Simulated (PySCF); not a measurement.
Protonated dimethoxydimethylsilane, a cation of charge +1, is stripped of two more electrons at the cation's geometry, without relaxation. The +3 ion is run as a closed-shell singlet; the triplet, which may lie lower, was not tried. PySCF was given this input:…
```python
from pyscf import gto, scf, dft

mol = gto.Mole()
mol.atom = '''
    C    -1.92925911   -1.25907693   -1.24851295
    O    -0.71176620   -0.69115624   -0.80831918
    Si   -0.25509968    0.32541663    0.33612561
    C    -0.67182486    2.15085049    0.10822801
    C    -0.15494364   -0.39030605    2.08187208
    O     1.50194188    0.37773446   -0.26872542
    C     2.29303448   -0.78210972   -0.55217992
    H    -1.70501146   -1.86462644   -2.12530813
    H    -2.35820402   -1.88700176   -0.46860548
    H    -2.63845515   -0.47748127   -1.51639121
    H    -1.72082946    2.33510923    0.32315598
    H    -0.10582627    2.80072822    0.77014024
    H    -0.49671958    2.48136616   -0.91466738
    H    -1.13694046   -0.43139931    2.54604367
    H     0.47237155    0.20273905    2.74247402
    H     0.23398734   -1.40799559    2.08081981
    H     2.05104430    1.10996727    0.03932282
    H     2.76587305   -1.16432243    0.35197743
    H     1.61742256   -1.52829167   -0.95968288
    H     3.04923673   -0.53339660   -1.29512380
'''
mol.basis = 'sto-3g'
mol.charge = 3
mol.verbose = 4
mol.build()

mf = dft.RKS(mol)
mf.xc = 'camb3lyp'
mf.kernel()
```

Question: Give the number of basis functions at the level CAMB3LYP/STO-3G run with PySCF.

Answer: 52

Question: What Mulliken (on the basis functions themselves) charges in atom order does CAMB3LYP/STO-3G give?

Answer: C1 -0.12, O2 -0.10, Si3 1.13, C4 -0.36, C5 -0.34, O6 -0.21, C7 -0.13, H8 0.25, H9 0.27, H10 0.26, H11 0.22, H12 0.22, H13 0.22, H14 0.23, H15 0.23, H16 0.22, H17 0.40, H18 0.21, H19 0.17, H20 0.23

Question: Predict the total energy from CAMB3LYP/STO-3G.

Answer: -591.342534 Ha

Question: What is the computed HOMO-LUMO gap (CAMB3LYP/STO-3G)?

Answer: 3.36 eV

Question: Roughly what does it cost on one core?

Answer: about 17 core-seconds (a rough figure).
